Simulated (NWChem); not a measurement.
System: C2H10BNO; SMILES of its parts CB(O)C.N

Output (shortened):

```
             Northwest Computational Chemistry Package (NWChem) 7.3.0
             --------------------------------------------------------

                             Geometry "geometry" -> ""
                             -------------------------

 Output coordinates in angstroms (scale by  1.889725989 to convert to a.u.)

  No.       Tag          Charge          X              Y              Z
 ---- ---------------- ---------- -------------- -------------- --------------
    1 B                    5.0000     0.13597700     0.05197300    -0.07226900
    2 C                    6.0000     1.11668300    -1.08477300     0.52197700
    3 H                    1.0000     0.99258100    -1.27333200     1.60364900
    4 H                    1.0000     2.16440800    -0.77333800     0.37665800
    5 H                    1.0000     1.00793600    -2.05136300    -0.00278600
    6 C                    6.0000     0.18418900     1.48698600     0.67408700
    7 H                    1.0000     0.01314100     1.42620800     1.76339900
    8 H                    1.0000    -0.54602400     2.21698900     0.27300200
    9 H                    1.0000     1.18161000     1.94173100     0.54769300
   10 O                    8.0000     0.16332800     0.09729400    -1.51053500
   11 H                    1.0000     0.07717700     0.99931100    -1.82590900
   12 N                    7.0000    -1.43569800    -0.56364200     0.25124700
   13 H                    1.0000    -2.15418500     0.08960900    -0.06233200
   14 H                    1.0000    -1.59237700    -0.77466400     1.23674100
   15 H                    1.0000    -1.53822700    -1.42392200    -0.28852400

 Effective nuclear repulsion energy (a.u.)     188.9895343844

                              NWChem Property Module
                              ----------------------

                                 NWChem DFT Module
                                 -----------------

 Summary of "ao basis" -> "ao basis" (spherical)
 ------------------------------------------------------------------------------
       Tag                 Description            Shells   Functions and Types
 ---------------- ------------------------------  ------  ---------------------
 B                         def2-svpd                 8       20   4s2p2d
 C                         def2-svpd                 8       20   4s2p2d
 H                         def2-svpd                 4        8   2s2p
 O                         def2-svpd                 9       23   4s3p2d
 N                         def2-svpd                 8       20   4s2p2d

            General Information
            -------------------
          SCF calculation type: DFT
          Wavefunction type:  closed shell.
          No. of atoms     :    15
          No. of electrons :    42
           Alpha electrons :    21
            Beta electrons :    21
          Charge           :     0
          Spin multiplicity:     1
          Use of symmetry is: off; symmetry adaption is: off
          Maximum number of iterations: 150
          AO basis - number of functions:   183
                     number of shells:    81
          Convergence on energy requested:  1.00D-06
          Convergence on density requested:  1.00D-05
          Convergence on gradient requested:  5.00D-04

              XC Information
              --------------
                         B3LYP Method XC Potential
                     Hartree-Fock (Exact) Exchange  0.200
                        Slater Exchange Functional  0.800 local
                    Becke 1988 Exchange Functional  0.720 non-local
              Lee-Yang-Parr Correlation Functional  0.810
                  VWN I RPA Correlation Functional  0.190 local

             Grid Information
             ----------------
          Grid used for XC integration:  medium
          Radial quadrature: Mura-Knowles
          Angular quadrature: Lebedev.
          Tag              B.-S. Rad. Rad. Pts. Rad. Cut. Ang. Pts.
          ---              ---------- --------- --------- ---------
          B                   0.85       49           9.0       434
          C                   0.70       49          11.0       434
          H                   0.35       45          12.0       434
          O                   0.60       49          11.0       434
          N                   0.65       49          10.0       434
          Grid pruning is: on
          Number of quadrature shells:   695
          Spatial weights used:  Erf1

      Superposition of Atomic Density Guess
      -------------------------------------

 Sum of atomic energies:        -233.68586306

      Non-variational initial energy
      ------------------------------

 Total energy =    -236.691802
 1-e energy   =    -688.965962
 2-e energy   =     263.284626
 HOMO         =      -0.356436
 LUMO         =       0.023544

[...]

 DFT Linear Response polarizability / au
 Frequency  =       0.0000000 / au
              X              Y              Z
 -----------------------------------------------
 X      60.7469442     -0.3955305      0.5303740
 Y      -0.3955290     61.8180791     -0.4543395
 Z       0.5303704     -0.4543602     56.9925989
 -----------------------------------------------
 Eigenvalues =      60.6499894     62.0206247     56.8870080
 Isotropic   =      59.8525407
 Anisotropic =       4.6039488
 -----------------------------------------------

 Magnetic Dipole Response Matrix (nonzero elements):

 Exiting AOResponse driver routine
```

Level: B3LYP/def2-SVPD. The geometry was optimised at PBE0/def2-SVP.

Question: Which NWChem input produces such a log?

Answer: One answer among several that fit: the input that was run:
```
start job
memory heap 200 mb stack 900 mb global 1100 mb
geometry units angstroms noautosym nocenter noautoz
  B      0.135977     0.051973    -0.072269
  C      1.116683    -1.084773     0.521977
  H      0.992581    -1.273332     1.603649
  H      2.164408    -0.773338     0.376658
  H      1.007936    -2.051363    -0.002786
  C      0.184189     1.486986     0.674087
  H      0.013141     1.426208     1.763399
  H     -0.546024     2.216989     0.273002
  H      1.181610     1.941731     0.547693
  O      0.163328     0.097294    -1.510535
  H      0.077177     0.999311    -1.825909
  N     -1.435698    -0.563642     0.251247
  H     -2.154185     0.089609    -0.062332
  H     -1.592377    -0.774664     1.236741
  H     -1.538227    -1.423922    -0.288524
end
basis spherical
  * library def2-svpd
end
dft
  xc b3lyp
  iterations 150
  semidirect filesize 400000000
end
property
  response 1 0.0
end
task dft property
```
